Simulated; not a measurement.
All-electron atom: Hs I in [Rn] 5f14 6d6 7s2 (the NIST ground configuration).

Calculated with a radial shooting solver on a logarithmic mesh with Libxc functionals: scalar-relativistic Kohn-Sham, r2SCAN, spin-unpolarised, spherical densities, finite nucleus; meta-GGA in the generalised Kohn-Sham scheme; Fermi nuclear charge, rms radius 5.97 fm (estimated from 0.836 A^(1/3) + 0.57 fm); hard spherical wall at 3.5 bohr.

Energy parts (eV):
total: -1157281.09
kinetic: 1486682.81
electron-nucleus: -3045325.98
Hartree: 418691.38
exchange-correlation: -17329.29

Orbitals (lengths in bohr, moments of r in powers of bohr):
orbital  occ.  eigenvalue (eV)   <1/r>
1s          2        -174288.1   170.6
2s          2        -34882.79   40.33
2p          6        -26870.23   29.85
3s          2        -9257.028   14.51
3p          6        -7101.792   11.66
3d         10        -5685.196   10.55
4s          2        -2583.742   6.350
4p          6        -1883.790   5.277
4d         10        -1341.706   4.731
4f         14        -823.7605   4.375
5s          2        -631.9305   2.971
5p          6        -403.5983   2.469
5d         10        -209.8076   2.101
6s          2         -94.3922   1.310
6p          6         -37.3471  0.9920
5f         14         -31.5136   1.623
6d          6           5.7787  0.6961
7s          2           6.1562  0.6028
7p          0          25.1508  0.6017
6f          0          38.3336  0.5537
7d          0          54.3172  0.6734

The highest occupied level is 7s at 6.156 eV. The pressure on the wall is 377 GPa. Summed over all electrons, <r^2> = 65.29 bohr^2, which gives a Langevin (diamagnetic) susceptibility term of -51.7 x 10^-6 cm^3/mol. The electron density at the nucleus is 2.82e+07 e/bohr^3 (large components only).

Cost: the run behind this needed 0.16 s of wall time on one thread (processor not recorded).
